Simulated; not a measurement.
# Nudged elastic band run: C$_{4}$H$_{8}$Se

Input file:

```yaml
crystal:
  periodic: [false, false, false]
  atoms:
    - { symbol: C, position_ang: [-1.876668, 0.242522, -0.299304] }
    - { symbol: C, position_ang: [-0.682599, 0.64012, 0.516462] }
    - { symbol: C, position_ang: [0.571879, 0.137477, 0.425411] }
    - { symbol: C, position_ang: [1.059709, -0.893337, -0.550462] }
    - { symbol: Se, position_ang: [1.843963, 0.698553, 1.770539] }
    - { symbol: H, position_ang: [-2.692905, -0.136657, 0.354219] }
    - { symbol: H, position_ang: [-2.297055, 1.118794, -0.839548] }
    - { symbol: H, position_ang: [-1.654081, -0.542158, -1.047822] }
    - { symbol: H, position_ang: [-0.864421, 1.418941, 1.278509] }
    - { symbol: H, position_ang: [0.277387, -1.175961, -1.282104] }
    - { symbol: H, position_ang: [1.399717, -1.811197, -0.026767] }
    - { symbol: H, position_ang: [1.933724, -0.513858, -1.122865] }
    - { symbol: H, position_ang: [3.001749, 0.782062, 0.838431] }
basis:
  gaussian: { orbitals: def2-SVP }
hamiltonian:
  xc: pbe
  dispersion: d4
neb:
  order_check: false
  images: 7
  f_tol: 0.05
  max_iterations: 60
  final_atoms:
    - { symbol: C, position_ang: [-1.86348612, 0.29376521, -0.32939813] }
    - { symbol: C, position_ang: [-0.71542379, 0.50964637, 0.61070331] }
    - { symbol: C, position_ang: [0.54961102, 0.04550056, 0.47262885] }
    - { symbol: C, position_ang: [1.09713519, -0.74612061, -0.67943145] }
    - { symbol: Se, position_ang: [1.74924575, 0.30336763, 1.96822898] }
    - { symbol: H, position_ang: [-2.27417875, 1.26358918, -0.68431936] }
    - { symbol: H, position_ang: [-1.59390702, -0.30547066, -1.21970367] }
    - { symbol: H, position_ang: [-2.7017867, -0.22546371, 0.18393659] }
    - { symbol: H, position_ang: [-0.9443127, 1.10174007, 1.5147193] }
    - { symbol: H, position_ang: [1.41294716, -1.75971503, -0.35519617] }
    - { symbol: H, position_ang: [1.99904789, -0.25469254, -1.10384098] }
    - { symbol: H, position_ang: [0.35786467, -0.85346708, -1.49742195] }
    - { symbol: H, position_ang: [2.94764239, 0.59262159, 1.13379368] }
  initial_path:
    images:
      - { positions_ang: [[-1.876668, 0.242522, -0.299304], [-0.682599, 0.64012, 0.516462], [0.571879, 0.137477, 0.425411], [1.059709, -0.893337, -0.550462], [1.843963, 0.698553, 1.770539], [-2.692905, -0.136657, 0.354219], [-2.297055, 1.118794, -0.839548], [-1.654081, -0.542158, -1.047822], [-0.864421, 1.418941, 1.278509], [0.277387, -1.175961, -1.282104], [1.399717, -1.811197, -0.026767], [1.933724, -0.513858, -1.122865], [3.001749, 0.782062, 0.838431]] }
      - { positions_ang: [[-1.83923693, 0.21444807, -0.2767885], [-0.66493134, 0.5957413, 0.5570472], [0.57630428, 0.09423521, 0.43450161], [1.04928156, -0.90345967, -0.58382278], [1.89009276, 0.6262014, 1.75167012], [-2.68839849, 0.07752674, 0.30383263], [-2.10571705, 0.97268105, -0.94131099], [-1.72654511, -0.6310033, -0.84705391], [-0.84151867, 1.34681813, 1.35313443], [0.72107095, -1.04686135, -1.19630291], [1.13861185, -1.5080218, -0.41608459], [1.67229572, -0.87667331, -0.96432759], [2.83908945, 1.00366853, 0.84020428]] }
      - { positions_ang: [[-1.80180586, 0.18637415, -0.25427299], [-0.64726367, 0.55136259, 0.59763239], [0.58072957, 0.05099342, 0.44359221], [1.03885412, -0.91358234, -0.61718355], [1.93622252, 0.55384979, 1.73280124], [-2.68389198, 0.29171049, 0.25344627], [-1.91437911, 0.82656809, -1.04307399], [-1.79900922, -0.7198486, -0.64628581], [-0.81861633, 1.27469525, 1.42775986], [1.16475491, -0.91776171, -1.11050181], [0.87750671, -1.20484659, -0.80540219], [1.41086744, -1.23948861, -0.80579018], [2.6764299, 1.22527507, 0.84197755]] }
      - { positions_ang: [[-1.76437479, 0.15830022, -0.23175749], [-0.62959601, 0.50698389, 0.63821759], [0.58515485, 0.00775163, 0.45268282], [1.02842668, -0.92370501, -0.65054433], [1.98235229, 0.48149819, 1.71393236], [-2.67938547, 0.50589423, 0.2030599], [-1.72304116, 0.68045514, -1.14483698], [-1.87147333, -0.8086939, -0.44551772], [-0.795714, 1.20257238, 1.5023853], [1.60843886, -0.78866206, -1.02470072], [0.61640156, -0.90167139, -1.19471978], [1.14943916, -1.60230392, -0.64725277], [2.51377035, 1.4468816, 0.84375083]] }
      - { positions_ang: [[-1.72694372, 0.1302263, -0.20924199], [-0.61192835, 0.46260518, 0.67880279], [0.58958013, -0.03549015, 0.46177342], [1.01799924, -0.93382768, -0.6839051], [2.02848205, 0.40914659, 1.69506348], [-2.67487896, 0.72007798, 0.15267353], [-1.53170321, 0.53434218, -1.24659998], [-1.94393744, -0.8975392, -0.24474962], [-0.77281166, 1.13044951, 1.57701073], [2.05212282, -0.65956242, -0.93889963], [0.35529642, -0.59849618, -1.58403738], [0.88801088, -1.96511923, -0.48871536], [2.3511108, 1.66848814, 0.8455241]] }
      - { positions_ang: [[-1.76107932, 0.17111102, -0.23928102], [-0.63780221, 0.47436548, 0.66177792], [0.57958786, -0.01524248, 0.46448728], [1.03778323, -0.88690092, -0.68278669], [1.95867297, 0.38270185, 1.76335485], [-2.57470391, 0.85595578, -0.05657469], [-1.54725416, 0.32438897, -1.2398759], [-2.13339975, -0.72952033, -0.13757807], [-0.81568692, 1.12327215, 1.56143787], [1.8923289, -0.93460057, -0.79297376], [0.76623429, -0.51254527, -1.46398828], [0.75547433, -1.68720619, -0.74089201], [2.5002437, 1.3995215, 0.9175915]] }
      - { positions_ang: [[-1.79521492, 0.21199575, -0.26932006], [-0.66367607, 0.48612578, 0.64475305], [0.56959558, 0.0050052, 0.46720114], [1.05756722, -0.83997415, -0.68166828], [1.8888639, 0.35625711, 1.83164623], [-2.47452886, 0.99183358, -0.26582291], [-1.56280512, 0.11443576, -1.23315182], [-2.32286207, -0.56150146, -0.03040651], [-0.85856218, 1.11609479, 1.54586501], [1.73253499, -1.20963872, -0.6470479], [1.17717216, -0.42659436, -1.34393918], [0.62293778, -1.40929315, -0.99306866], [2.6493766, 1.13055486, 0.98965889]] }
      - { positions_ang: [[-1.82935052, 0.25288048, -0.2993591], [-0.68954993, 0.49788607, 0.62772818], [0.5596033, 0.02525288, 0.469915], [1.0773512, -0.79304738, -0.68054986], [1.81905482, 0.32981237, 1.8999376], [-2.3743538, 1.12771138, -0.47507113], [-1.57835607, -0.09551745, -1.22642775], [-2.51232438, -0.39348258, 0.07676504], [-0.90143744, 1.10891743, 1.53029216], [1.57274107, -1.48467688, -0.50112204], [1.58811002, -0.34064345, -1.22389008], [0.49040123, -1.13138011, -1.2452453], [2.79850949, 0.86158823, 1.06172629]] }
      - { positions_ang: [[-1.86348612, 0.29376521, -0.32939813], [-0.71542379, 0.50964637, 0.61070331], [0.54961102, 0.04550056, 0.47262885], [1.09713519, -0.74612061, -0.67943145], [1.74924575, 0.30336763, 1.96822898], [-2.27417875, 1.26358918, -0.68431936], [-1.59390702, -0.30547066, -1.21970367], [-2.7017867, -0.22546371, 0.18393659], [-0.9443127, 1.10174007, 1.5147193], [1.41294716, -1.75971503, -0.35519617], [1.99904789, -0.25469254, -1.10384098], [0.35786467, -0.85346708, -1.49742195], [2.94764239, 0.59262159, 1.13379368]] }
```

Run as:

```bash
$ dft run input.yaml --threads 2 --pin off --max-ram 3072MiB --backend cpu --events-out ev --progress --plain --runs-dir out
```

Output, in part (warnings, iteration lines, the closing report on the highest movable image, with atoms numbered from 0):

```
NEB end point (image 0): max|allowed force component| = 1.248e-2 eV/Å (the criterion of neb.relax_end_points is 1.000e-2)
NEB end point (image 8): max|allowed force component| = 8.549e-3 eV/Å (the criterion of neb.relax_end_points is 1.000e-2)
NEB iter   1: max|band force component| = 3.343e2 eV/Å  barrier→ = 109.1350 eV  barrier← = 109.1351 eV  Δτ_max = 0.1998 Å  (276 SCF iters)
NEB iter   2: max|band force component| = 1.078e2 eV/Å  barrier→ = 35.1002 eV  barrier← = 35.1002 eV  Δτ_max = 0.1979 Å  (243 SCF iters)
NEB iter   3: max|band force component| = 5.217e1 eV/Å  barrier→ = 20.8059 eV  barrier← = 20.8059 eV  Δτ_max = 0.2000 Å  (225 SCF iters)
NEB iter   4: max|band force component| = 2.464e1 eV/Å  barrier→ = 10.1461 eV  barrier← = 10.1461 eV  Δτ_max = 0.1978 Å  (220 SCF iters)
NEB iter   5: max|band force component| = 1.148e1 eV/Å  barrier→ = 4.9788 eV  barrier← = 4.9789 eV  Δτ_max = 0.2000 Å  (229 SCF iters)
NEB iter   6: max|band force component| = 5.087e0 eV/Å  barrier→ = 2.1171 eV  barrier← = 2.1171 eV  Δτ_max = 0.2000 Å  (212 SCF iters)
NEB iter   7: max|band force component| = 2.593e0 eV/Å  barrier→ = 0.5553 eV  barrier← = 0.5553 eV  Δτ_max = 0.1879 Å  (220 SCF iters)
NEB iter   8: max|band force component| = 1.111e1 eV/Å  barrier→ = 2.5040 eV  barrier← = 2.5040 eV  Δτ_max = 0.0942 Å  (223 SCF iters)
NEB iter   9: max|band force component| = 3.761e0 eV/Å  barrier→ = 0.5185 eV  barrier← = 0.5185 eV  Δτ_max = 0.1458 Å  (216 SCF iters)
NEB iter  10: max|band force component| = 1.225e0 eV/Å  barrier→ = 0.1256 eV  barrier← = 0.1256 eV  Δτ_max = 0.1878 Å  (214 SCF iters)
NEB iter  11: max|band force component| = 2.828e-1 eV/Å  barrier→ = 0.0662 eV  barrier← = 0.0662 eV  CI = image 2  Δτ_max = 0.1967 Å  (209 SCF iters)
NEB iter  12: max|band force component| = 3.151e-1 eV/Å  barrier→ = 0.0652 eV  barrier← = 0.0653 eV  CI = image 2  Δτ_max = 0.0558 Å  (205 SCF iters)
NEB iter  13: max|band force component| = 1.654e-1 eV/Å  barrier→ = 0.0644 eV  barrier← = 0.0644 eV  CI = image 2  Δτ_max = 0.1107 Å  (211 SCF iters)
NEB iter  14: max|band force component| = 1.048e-1 eV/Å  barrier→ = 0.0645 eV  barrier← = 0.0645 eV  CI = image 2  Δτ_max = 0.0654 Å  (212 SCF iters)
NEB iter  15: max|band force component| = 6.591e-2 eV/Å  barrier→ = 0.0641 eV  barrier← = 0.0641 eV  CI = image 2  Δτ_max = 0.0276 Å  (214 SCF iters)
NEB iter  16: max|band force component| = 4.650e-2 eV/Å  barrier→ = 0.0640 eV  barrier← = 0.0640 eV  CI = image 2  Δτ_max = 0.0000 Å  (441 SCF iters)
Total energy: -69601.03667218 eV, -2557.7909204256 hartree
Atom 0 at    -1.842630     0.215130    -0.278985 Å, force     0.009397     0.002856    -0.000693 eV/Å
Atom 1 at    -0.669761     0.631605     0.558431 Å, force    -0.002348    -0.004250    -0.005502 eV/Å
Atom 2 at     0.588603     0.143661     0.446260 Å, force    -0.005826    -0.005426    -0.012870 eV/Å
Atom 3 at     1.029270    -0.876181    -0.578776 Å, force     0.000443     0.000183     0.015607 eV/Å
Atom 4 at     1.871722     0.694531     1.780477 Å, force     0.005707     0.002913     0.002341 eV/Å
Atom 5 at    -2.704366    -0.077526     0.358830 Å, force    -0.002784    -0.004522     0.000495 eV/Å
Atom 6 at    -2.200381     1.058155    -0.910681 Å, force    -0.004972     0.002658     0.003638 eV/Å
Atom 7 at    -1.613994    -0.632612    -0.953179 Å, force     0.000979     0.001677     0.001852 eV/Å
Atom 8 at    -0.865258     1.401819     1.324894 Å, force     0.003748     0.001539    -0.003221 eV/Å
Atom 9 at     0.954819    -0.466761    -1.609541 Å, force     0.000163    -0.016218     0.023043 eV/Å
Atom 10 at     0.393675    -1.786900    -0.537139 Å, force     0.016789     0.016741    -0.017679 eV/Å
Atom 11 at     2.073608    -1.201110    -0.415174 Å, force    -0.019914     0.003783    -0.006995 eV/Å
Atom 12 at     3.005094     0.861490     0.829282 Å, force    -0.001382    -0.001932    -0.000016 eV/Å
Dipole moment:    -0.109129    -0.090722    -0.274262 e Å
```

It converged. The profile has 3 maxima (images 2, 4, 7) with wells between them (images 3, 5): this band takes more than one step, which may be the mechanism or a detour left from its start path. A vibrational analysis at the climbing image gives one clearly imaginary mode, 119i cm⁻¹: a first-order saddle point.

Final band (atoms are numbered from 1 in the order of the input):

| image | path coordinate (Å) | energy (kJ/mol) | dihedral Se5–C3–C4–H10 (°) |
| --- | --- | --- | --- |
| 0 | 0.00 | 0.0 | 179 |
| 1 | 0.93 | 3.2 | -152 |
| 2 | 1.86 | 6.2 | -120 |
| 3 | 3.18 | 0.9 | -74 |
| 4 | 4.50 | 3.6 | -60 |
| 5 | 5.82 | 2.5 | -62 |
| 6 | 7.14 | 3.3 | -31 |
| 7 | 8.46 | 5.2 | 16 |
| 8 | 9.79 | 0.0 | 58 |

Time of the run: 4.5 min on 2 threads of Arm Neoverse V2, on a shared host, peak memory 0.17 GiB.
